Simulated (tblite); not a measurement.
Record of a relaxation.

Compound: C7H8FO (doublet state).
Numbering: `[CH2:1]=[CH:2][C:3]([CH:4]=[CH2:5])=[CH:6][O:7][CH:8][F:9]` (hydrogens: H10, H11 on C1; H12 on C2; H13 on C4; H14, H15 on C5; H16 on C6; H17 on C8)
Bond orders are those of one Lewis drawing.

Computed with GFN2-xTB (tblite), gas phase: L-BFGS steps from a force-field or distance-geometry start until the largest atomic force falls under 0.01 eV/Å. 8 of its 62 geometries are shown.

Step 0: E = -753.8910 eV, largest atomic force 1.895 eV/Å
```
atom  x, y, z in Å  |  force x, y, z in eV/Å
C1     -2.231   -1.068   -0.211   -0.561   0.075  -0.161
C2     -1.015   -0.965    0.305    0.204  -0.195   0.517
C3     -0.106    0.173    0.162   -1.106   0.290  -0.078
C4     -0.559    1.575    0.049   -0.983  -0.444   0.844
C5     -1.581    2.095    0.751    0.603  -0.075  -0.672
C6      1.210   -0.038    0.104    1.758  -0.706   0.037
O7      1.802   -1.276    0.177    1.339   1.002  -0.421
C8      3.165   -1.353    0.094   -1.277  -0.869   0.614
F9      3.953   -0.388   -0.398   -0.370   0.425  -0.148
H10    -2.678   -0.272   -0.805    0.158  -0.255   0.194
H11    -2.839   -1.960   -0.059    0.253   0.379  -0.095
H12    -0.629   -1.816    0.887    0.010   0.460  -0.363
H13     0.004    2.213   -0.602    0.250   0.110  -0.146
H14    -1.839    3.142    0.621   -0.001  -0.306   0.127
H15    -2.172    1.519    1.444    0.065   0.001  -0.095
H16     1.928    0.771    0.014   -0.185   0.110  -0.110
H17     3.582   -2.340    0.002   -0.156   0.001  -0.044
```

Step 9: E = -754.0916 eV, largest atomic force 0.213 eV/Å
```
atom  x, y, z in Å  |  force x, y, z in eV/Å
C1     -2.231   -1.038   -0.187   -0.022  -0.024  -0.042
C2     -1.004   -0.958    0.324    0.066   0.025   0.050
C3     -0.095    0.167    0.166    0.006  -0.104  -0.044
C4     -0.567    1.540    0.059    0.048  -0.045  -0.008
C5     -1.591    2.063    0.727    0.046  -0.024  -0.032
C6      1.258   -0.024    0.089   -0.132   0.052   0.002
O7      1.829   -1.235    0.158    0.069   0.195   0.049
C8      3.147   -1.381    0.177    0.049   0.021  -0.076
F9      3.881   -0.379   -0.383   -0.042  -0.137   0.118
H10    -2.670   -0.255   -0.789    0.097   0.005   0.145
H11    -2.828   -1.928   -0.060    0.035   0.089   0.027
H12    -0.593   -1.806    0.861   -0.009   0.039  -0.075
H13     0.035    2.176   -0.582   -0.043   0.042   0.070
H14    -1.837    3.104    0.620   -0.083   0.024   0.000
H15    -2.182    1.494    1.424   -0.004  -0.054  -0.093
H16     1.909    0.839   -0.034    0.004  -0.183  -0.055
H17     3.533   -2.367   -0.033   -0.087   0.079  -0.035
```

Step 17: E = -754.1237 eV, largest atomic force 0.138 eV/Å
```
atom  x, y, z in Å  |  force x, y, z in eV/Å
C1     -2.216   -1.019   -0.157    0.018   0.047   0.073
C2     -0.980   -0.961    0.335    0.054   0.022  -0.048
C3     -0.089    0.171    0.154    0.015  -0.007   0.039
C4     -0.567    1.538    0.047    0.053   0.030   0.039
C5     -1.612    2.037    0.699   -0.030  -0.057  -0.052
C6      1.264   -0.008    0.075   -0.035   0.025  -0.035
O7      1.827   -1.211    0.201    0.032   0.072  -0.072
C8      3.137   -1.389    0.201    0.030  -0.047  -0.032
F9      3.898   -0.389   -0.320   -0.047  -0.116   0.057
H10    -2.629   -0.189   -0.707   -0.071  -0.062   0.046
H11    -2.833   -1.895   -0.035    0.022   0.078  -0.021
H12    -0.550   -1.825    0.827    0.000   0.044  -0.011
H13     0.056    2.198   -0.542    0.008   0.043  -0.029
H14    -1.882    3.075    0.617   -0.038   0.016  -0.002
H15    -2.210    1.424    1.349   -0.098  -0.024   0.006
H16     1.922    0.834   -0.118   -0.027  -0.064   0.035
H17     3.455   -2.378   -0.087    0.114   0.000   0.006
```

Step 26: E = -754.1502 eV, largest atomic force 0.131 eV/Å
```
atom  x, y, z in Å  |  force x, y, z in eV/Å
C1     -2.212   -0.974   -0.101   -0.015  -0.008   0.050
C2     -0.955   -0.930    0.338    0.023  -0.032  -0.093
C3     -0.062    0.198    0.151   -0.029  -0.017   0.023
C4     -0.561    1.556    0.064    0.024   0.013  -0.008
C5     -1.665    2.005    0.658   -0.008  -0.023  -0.030
C6      1.289   -0.006    0.042   -0.049   0.038  -0.015
O7      1.831   -1.224    0.152    0.046   0.096  -0.077
C8      3.134   -1.437    0.194    0.044   0.012  -0.020
F9      3.947   -0.439   -0.238   -0.035   0.032   0.021
H10    -2.667   -0.134   -0.601    0.022  -0.039   0.005
H11    -2.821   -1.854    0.008    0.017  -0.003   0.045
H12    -0.500   -1.808    0.782   -0.049  -0.003  -0.009
H13     0.060    2.249   -0.488    0.073   0.044   0.033
H14    -1.965    3.035    0.595    0.006   0.035  -0.056
H15    -2.295    1.360    1.245   -0.013  -0.032   0.054
H16     1.957    0.827   -0.153    0.007  -0.059   0.054
H17     3.478   -2.412   -0.110   -0.064  -0.055   0.023
```

Step 35: E = -754.1600 eV, largest atomic force 0.051 eV/Å
```
atom  x, y, z in Å  |  force x, y, z in eV/Å
C1     -2.216   -0.968   -0.074   -0.004  -0.016  -0.011
C2     -0.944   -0.927    0.320   -0.005  -0.011  -0.015
C3     -0.054    0.204    0.139   -0.035   0.007   0.028
C4     -0.552    1.563    0.074   -0.007   0.008  -0.014
C5     -1.682    1.994    0.633    0.012   0.019   0.021
C6      1.298    0.004    0.025   -0.035   0.015   0.008
O7      1.830   -1.217    0.098    0.006   0.026   0.004
C8      3.127   -1.444    0.179    0.013  -0.016   0.016
F9      3.965   -0.448   -0.203    0.000   0.003   0.001
H10    -2.685   -0.136   -0.569   -0.003  -0.013  -0.002
H11    -2.818   -1.850    0.059    0.004  -0.008   0.026
H12    -0.494   -1.811    0.754    0.030   0.015  -0.011
H13     0.089    2.273   -0.433    0.016  -0.002  -0.005
H14    -1.990    3.022    0.557    0.019   0.020   0.001
H15    -2.314    1.345    1.213   -0.018  -0.005  -0.029
H16     1.976    0.836   -0.128   -0.015  -0.010   0.016
H17     3.458   -2.428   -0.107    0.022  -0.033  -0.032
```

Step 44: E = -754.1634 eV, largest atomic force 0.043 eV/Å
```
atom  x, y, z in Å  |  force x, y, z in eV/Å
C1     -2.219   -0.983   -0.061    0.001   0.002  -0.008
C2     -0.941   -0.929    0.308   -0.003  -0.014   0.017
C3     -0.059    0.208    0.132   -0.011   0.000   0.021
C4     -0.548    1.571    0.078   -0.004  -0.008  -0.031
C5     -1.685    2.006    0.620    0.011  -0.004  -0.001
C6      1.295    0.008    0.033   -0.008   0.022  -0.018
O7      1.829   -1.213    0.087   -0.011   0.019   0.005
C8      3.124   -1.453    0.173   -0.011  -0.004   0.004
F9      3.974   -0.456   -0.182   -0.012   0.013   0.002
H10    -2.701   -0.158   -0.556   -0.027   0.001   0.012
H11    -2.815   -1.865    0.098    0.024  -0.010  -0.015
H12    -0.469   -1.807    0.730   -0.010  -0.025   0.019
H13     0.112    2.278   -0.409    0.004   0.018   0.011
H14    -1.981    3.039    0.554    0.020  -0.014   0.001
H15    -2.338    1.350    1.168   -0.016   0.024  -0.008
H16     1.968    0.846   -0.100    0.042  -0.009   0.006
H17     3.448   -2.432   -0.137    0.012  -0.009  -0.017
```

Step 52: E = -754.1652 eV, largest atomic force 0.031 eV/Å
```
atom  x, y, z in Å  |  force x, y, z in eV/Å
C1     -2.218   -0.994   -0.052   -0.006   0.005   0.005
C2     -0.938   -0.930    0.307   -0.012  -0.012   0.002
C3     -0.059    0.211    0.131   -0.003  -0.020   0.024
C4     -0.547    1.574    0.077    0.018  -0.007   0.013
C5     -1.687    2.015    0.607    0.015  -0.005  -0.016
C6      1.295    0.012    0.036   -0.007  -0.004  -0.004
O7      1.825   -1.211    0.083   -0.001   0.006  -0.006
C8      3.118   -1.458    0.168   -0.004   0.002  -0.006
F9      3.970   -0.455   -0.165   -0.008   0.001   0.004
H10    -2.721   -0.174   -0.536    0.002   0.006  -0.005
H11    -2.800   -1.886    0.108    0.010  -0.009  -0.009
H12    -0.464   -1.809    0.726    0.015   0.007   0.004
H13     0.125    2.283   -0.388    0.008   0.011   0.005
H14    -1.962    3.054    0.550   -0.016   0.013  -0.010
H15    -2.362    1.364    1.134   -0.002   0.009   0.009
H16     1.977    0.846   -0.084   -0.012  -0.010  -0.007
H17     3.441   -2.430   -0.167    0.003   0.005  -0.002
```

Step 61: E = -754.1662 eV, largest atomic force 0.009 eV/Å
```
atom  x, y, z in Å  |  force x, y, z in eV/Å
C1     -2.218   -1.002   -0.047   -0.002   0.002   0.002
C2     -0.939   -0.931    0.316   -0.001  -0.005  -0.003
C3     -0.062    0.211    0.143    0.000  -0.007   0.004
C4     -0.541    1.577    0.087    0.002  -0.007   0.004
C5     -1.687    2.025    0.599   -0.001   0.001  -0.003
C6      1.291    0.008    0.038    0.002   0.004   0.000
O7      1.820   -1.216    0.077    0.000   0.005   0.000
C8      3.113   -1.460    0.160   -0.001  -0.001   0.001
F9      3.962   -0.449   -0.153    0.004   0.001  -0.003
H10    -2.727   -0.182   -0.524    0.004   0.002  -0.005
H11    -2.789   -1.903    0.100   -0.002   0.003   0.002
H12    -0.457   -1.810    0.727   -0.003  -0.001   0.005
H13     0.141    2.284   -0.369    0.001  -0.002   0.001
H14    -1.958    3.064    0.533   -0.003   0.008  -0.002
H15    -2.372    1.380    1.119   -0.009  -0.001   0.002
H16     1.973    0.842   -0.084    0.006   0.000   0.000
H17     3.441   -2.426   -0.186    0.004  -0.001  -0.004
```

Task: Summarise the path.

Result: The energy falls by 26.55 kJ/mol from step 0 to step 61; nine tenths of that is first reached at step 22. It falls at every step. The largest force goes from 1.895 to 0.009 eV/Å. Among the bonds O7–C8 changes most, from 1.368 to 1.319 Å; the atoms move by 0.206 Å rms after alignment.

Task: Follow the three bonds and two angles with the largest change from start to end.

Result: 
```json
{"step": "0", "E above end (kJ/mol)": "26.55", "largest force (eV/Å)": "1.895", "O7–C8 (Å)": "1.368", "C6–O7 (Å)": "1.374", "C3=C6 (Å)": "1.335", "O7–C8–F9 (°)": "124.6", "C6–O7–C8 (°)": "118.4"}
{"step": "3", "E above end (kJ/mol)": "12.11", "largest force (eV/Å)": "0.401", "O7–C8 (Å)": "1.317", "C6–O7 (Å)": "1.340", "C3=C6 (Å)": "1.365", "O7–C8–F9 (°)": "120.7", "C6–O7–C8 (°)": "122.2"}
{"step": "5", "E above end (kJ/mol)": "9.46", "largest force (eV/Å)": "0.256", "O7–C8 (Å)": "1.321", "C6–O7 (Å)": "1.341", "C3=C6 (Å)": "1.366", "O7–C8–F9 (°)": "117.6", "C6–O7–C8 (°)": "122.6"}
{"step": "8", "E above end (kJ/mol)": "7.73", "largest force (eV/Å)": "0.224", "O7–C8 (Å)": "1.327", "C6–O7 (Å)": "1.344", "C3=C6 (Å)": "1.368", "O7–C8–F9 (°)": "116.7", "C6–O7–C8 (°)": "121.6"}
{"step": "11", "E above end (kJ/mol)": "6.28", "largest force (eV/Å)": "0.148", "O7–C8 (Å)": "1.323", "C6–O7 (Å)": "1.335", "C3=C6 (Å)": "1.364", "O7–C8–F9 (°)": "116.6", "C6–O7–C8 (°)": "122.1"}
{"step": "13", "E above end (kJ/mol)": "5.47", "largest force (eV/Å)": "0.165", "O7–C8 (Å)": "1.323", "C6–O7 (Å)": "1.332", "C3=C6 (Å)": "1.363", "O7–C8–F9 (°)": "116.6", "C6–O7–C8 (°)": "122.7"}
{"step": "16", "E above end (kJ/mol)": "4.39", "largest force (eV/Å)": "0.135", "O7–C8 (Å)": "1.323", "C6–O7 (Å)": "1.333", "C3=C6 (Å)": "1.366", "O7–C8–F9 (°)": "117.1", "C6–O7–C8 (°)": "122.6"}
{"step": "19", "E above end (kJ/mol)": "3.56", "largest force (eV/Å)": "0.107", "O7–C8 (Å)": "1.321", "C6–O7 (Å)": "1.334", "C3=C6 (Å)": "1.368", "O7–C8–F9 (°)": "116.8", "C6–O7–C8 (°)": "123.1"}
{"step": "21", "E above end (kJ/mol)": "2.96", "largest force (eV/Å)": "0.154", "O7–C8 (Å)": "1.321", "C6–O7 (Å)": "1.334", "C3=C6 (Å)": "1.368", "O7–C8–F9 (°)": "116.6", "C6–O7–C8 (°)": "123.7"}
{"step": "24", "E above end (kJ/mol)": "2.02", "largest force (eV/Å)": "0.129", "O7–C8 (Å)": "1.323", "C6–O7 (Å)": "1.336", "C3=C6 (Å)": "1.369", "O7–C8–F9 (°)": "117.2", "C6–O7–C8 (°)": "123.6"}
{"step": "27", "E above end (kJ/mol)": "1.36", "largest force (eV/Å)": "0.091", "O7–C8 (Å)": "1.321", "C6–O7 (Å)": "1.336", "C3=C6 (Å)": "1.371", "O7–C8–F9 (°)": "117.4", "C6–O7–C8 (°)": "123.4"}
{"step": "29", "E above end (kJ/mol)": "1.06", "largest force (eV/Å)": "0.092", "O7–C8 (Å)": "1.321", "C6–O7 (Å)": "1.335", "C3=C6 (Å)": "1.371", "O7–C8–F9 (°)": "117.1", "C6–O7–C8 (°)": "123.7"}
{"step": "32", "E above end (kJ/mol)": "0.76", "largest force (eV/Å)": "0.070", "O7–C8 (Å)": "1.322", "C6–O7 (Å)": "1.336", "C3=C6 (Å)": "1.371", "O7–C8–F9 (°)": "117.4", "C6–O7–C8 (°)": "123.7"}
{"step": "34", "E above end (kJ/mol)": "0.63", "largest force (eV/Å)": "0.049", "O7–C8 (Å)": "1.320", "C6–O7 (Å)": "1.335", "C3=C6 (Å)": "1.371", "O7–C8–F9 (°)": "117.6", "C6–O7–C8 (°)": "123.6"}
{"step": "37", "E above end (kJ/mol)": "0.52", "largest force (eV/Å)": "0.052", "O7–C8 (Å)": "1.319", "C6–O7 (Å)": "1.334", "C3=C6 (Å)": "1.371", "O7–C8–F9 (°)": "117.5", "C6–O7–C8 (°)": "123.9"}
{"step": "40", "E above end (kJ/mol)": "0.41", "largest force (eV/Å)": "0.057", "O7–C8 (Å)": "1.320", "C6–O7 (Å)": "1.335", "C3=C6 (Å)": "1.372", "O7–C8–F9 (°)": "117.5", "C6–O7–C8 (°)": "124.2"}
{"step": "42", "E above end (kJ/mol)": "0.33", "largest force (eV/Å)": "0.050", "O7–C8 (Å)": "1.320", "C6–O7 (Å)": "1.335", "C3=C6 (Å)": "1.372", "O7–C8–F9 (°)": "117.6", "C6–O7–C8 (°)": "124.2"}
{"step": "45", "E above end (kJ/mol)": "0.24", "largest force (eV/Å)": "0.047", "O7–C8 (Å)": "1.319", "C6–O7 (Å)": "1.333", "C3=C6 (Å)": "1.372", "O7–C8–F9 (°)": "117.7", "C6–O7–C8 (°)": "124.2"}
{"step": "48", "E above end (kJ/mol)": "0.14", "largest force (eV/Å)": "0.030", "O7–C8 (Å)": "1.319", "C6–O7 (Å)": "1.334", "C3=C6 (Å)": "1.372", "O7–C8–F9 (°)": "117.6", "C6–O7–C8 (°)": "124.3"}
{"step": "50", "E above end (kJ/mol)": "0.11", "largest force (eV/Å)": "0.043", "O7–C8 (Å)": "1.319", "C6–O7 (Å)": "1.334", "C3=C6 (Å)": "1.373", "O7–C8–F9 (°)": "117.6", "C6–O7–C8 (°)": "124.3"}
{"step": "53", "E above end (kJ/mol)": "0.08", "largest force (eV/Å)": "0.026", "O7–C8 (Å)": "1.319", "C6–O7 (Å)": "1.334", "C3=C6 (Å)": "1.373", "O7–C8–F9 (°)": "117.5", "C6–O7–C8 (°)": "124.2"}
{"step": "56", "E above end (kJ/mol)": "0.03", "largest force (eV/Å)": "0.033", "O7–C8 (Å)": "1.319", "C6–O7 (Å)": "1.333", "C3=C6 (Å)": "1.372", "O7–C8–F9 (°)": "117.4", "C6–O7–C8 (°)": "124.1"}
{"step": "58", "E above end (kJ/mol)": "0.01", "largest force (eV/Å)": "0.024", "O7–C8 (Å)": "1.319", "C6–O7 (Å)": "1.334", "C3=C6 (Å)": "1.372", "O7–C8–F9 (°)": "117.4", "C6–O7–C8 (°)": "124.1"}
{"step": "61", "E above end (kJ/mol)": "0.00", "largest force (eV/Å)": "0.009", "O7–C8 (Å)": "1.319", "C6–O7 (Å)": "1.334", "C3=C6 (Å)": "1.372", "O7–C8–F9 (°)": "117.5", "C6–O7–C8 (°)": "124.1"}
```

What follows is the cost of the whole relaxation. On an Arm Neoverse V2 with one thread, no GPU, shared host with 96 logical CPUs at a one-minute load of 34, this took 0.32 s.
